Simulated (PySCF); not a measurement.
A PySCF script (with the pyscf-properties extension) for the NMR shieldings of `B1NB(C=C)NBN1C`, C₃H₁₀B₃N₃, on a GFN2-xTB geometry:

```python
import basis_set_exchange as bse
import numpy as np
from pyscf import gto, dft
from pyscf.prop import nmr

atoms = """
C    -3.541431    0.669608   -0.305981
C    -2.694919   -0.033855    0.436421
B    -1.133641   -0.059346    0.288207
N    -0.422251    0.776869   -0.610898
B     0.984321    0.748549   -0.752691
N     1.726040   -0.164897    0.047357
C     3.174212   -0.195534   -0.075798
B     1.068214   -1.021880    0.967188
N    -0.342482   -0.945794    1.064939
H    -3.202384    1.310642   -1.105670
H    -4.611515    0.642441   -0.162407
H    -3.127495   -0.656147    1.215262
H    -0.948390    1.422149   -1.179787
H     1.527592    1.458846   -1.515806
H     3.470583   -0.233517   -1.125505
H     3.618305    0.700030    0.367868
H     3.579167   -1.068527    0.434504
H     1.675177   -1.780847    1.629600
H    -0.808906   -1.559540    1.715623
"""
names = dict.fromkeys(["C", "B", "N", "H"], "pcSseg-1")
basis = {el: gto.basis.parse(bse.get_basis(n, elements=[el], fmt="nwchem")) for el, n in names.items()}
mol = gto.M(atom=atoms, basis=basis, charge=0, verbose=0)
mf = dft.RKS(mol, xc="PBE0")
mf.grids.level = 2
mf.grids.alignment = dft.numint.BLKSIZE   # the property module wants whole blocks of grid points
mf.conv_tol = 1e-9
mf.kernel()

calc = nmr.RKS(mf)   # GIAO
C = mf.mo_coeff
Co = C[:, mf.mo_occ > 0]
resp = mf.gen_response(singlet=True, hermi=2)
def vind(x):   # induced exchange potential for any number of trial vectors
    d = np.einsum("pi,xij,qj->xpq", C, 2 * x.reshape(-1, C.shape[1], Co.shape[1]), Co, optimize=True)
    return np.einsum("xpq,pi,qj->xij", resp(d - d.transpose(0, 2, 1)), C, Co, optimize=True).ravel()
mo1, _ = nmr.rhf.solve_mo1(calc, with_cphf=vind)
sigma = calc.kernel(mo1)
for i, s in enumerate(sigma):   # ppm
    print("%2d %-2s %9.2f" % (i, mol.atom_pure_symbol(i), np.trace(s) / 3))
```

Q: What does it print?

A: 
```
 0 C      48.79
 1 C      42.24
 2 B      75.44
 3 N     135.13
 4 B      71.35
 5 N     121.29
 6 C     144.85
 7 B      71.75
 8 N     124.43
 9 H      25.46
10 H      25.41
11 H      25.33
12 H      25.68
13 H      26.76
14 H      28.24
15 H      28.17
16 H      28.46
17 H      26.93
18 H      26.16
```

These numbers come from an equivalent density-fitted implementation of the same equations, which agrees with the script to about 0.01 ppm for H and up to a few tenths of a ppm for heavy atoms, so last digits may differ.

Size and cost of the density-fitted run: 203 basis functions, 49 s wall time on 1 thread of an Arm Neoverse V1, shared host; peak memory 0.9 GiB.
